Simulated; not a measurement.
`N[SiH](F)CF` and `N[SiH](F)[O][SbH2]` differ in one atom or group.

PBE0-D4/def2-TZVP geometries, multiplicity 1. Each molecule was computed in one conformer, which needn't be the lowest.

Elements past krypton have def2 core potentials.  Spin–orbit coupling is left out; it splits and shifts lone-pair levels of the heavy atoms by tenths of an eV.

```
                                                                                  property  `N[SiH](F)CF`
                                                         HOMO energy (PBE/def2-TZVPP) / eV          -6.64
ideal-gas entropy at 298 K and 1 bar (rigid rotor, harmonic PBE0-D4/def2-TZVP) / J/(mol·K)            342
                                                        LUMO energy (PBE0/def2-TZVPP) / eV           0.35
                                          size of the dipole moment (B3LYP/def2-TZVPP) / D           1.67
                                            zero-point energy (PBE0-D4/def2-TZVP) / kJ/mol          179.0
                                                   HOMO–LUMO gap (ωB97M-V/def2-TZVPP) / eV          12.55
```

(1) Give the same properties after the change, and the shifts. (An estimate is asked.)

Results:

(1) The calculation gave: 
```tsv
property	`N[SiH](F)[O][SbH2]`	shift
HOMO energy (PBE/def2-TZVPP) / eV	-6.31	0.33
ideal-gas entropy at 298 K and 1 bar (rigid rotor, harmonic PBE0-D4/def2-TZVP) / J/(mol·K)	385	43
LUMO energy (PBE0/def2-TZVPP) / eV	-1.21	-1.56
size of the dipole moment (B3LYP/def2-TZVPP) / D	2.53	0.86
zero-point energy (PBE0-D4/def2-TZVP) / kJ/mol	148.7	-30.3
HOMO–LUMO gap (ωB97M-V/def2-TZVPP) / eV	10.10	-2.45
```

With PBE0 the HOMO rises by 0.70 eV and the LUMO falls by 1.56 eV, so the gap narrows by about 2.26 eV. PBE moves the HOMO by 0.33 eV and ωB97M-V by 1.00 eV. Dipoles are sizes alone; their direction can turn. Modes under 60 cm⁻¹, often nearly free rotors, make the harmonic entropy too high.

B3LYP here is the variant with VWN-RPA as its local correlation; programs differ in this.

Wall times of runs on species here (10 atoms): PBE0-D4/def2-TZVPP single point (2 runs), 1.3 to 3.9 s each; wB97M-V/def2-TZVPP single point (2 runs), 4.2 to 14 s each; B97M-V/def2-TZVPP single point (2 runs), 9 to 11 s each; PBE0-D4/def2-TZVP relaxation (2 runs), 14 to 73 s each; PBE0-D4/def2-TZVP vibrational analysis (2 runs), 2.3 to 3.2 min each. They ran on 4 threads of Arm Neoverse V1 or Intel Xeon 6975P-C (where recorded). Some hosts were shared, and the program was a development build.
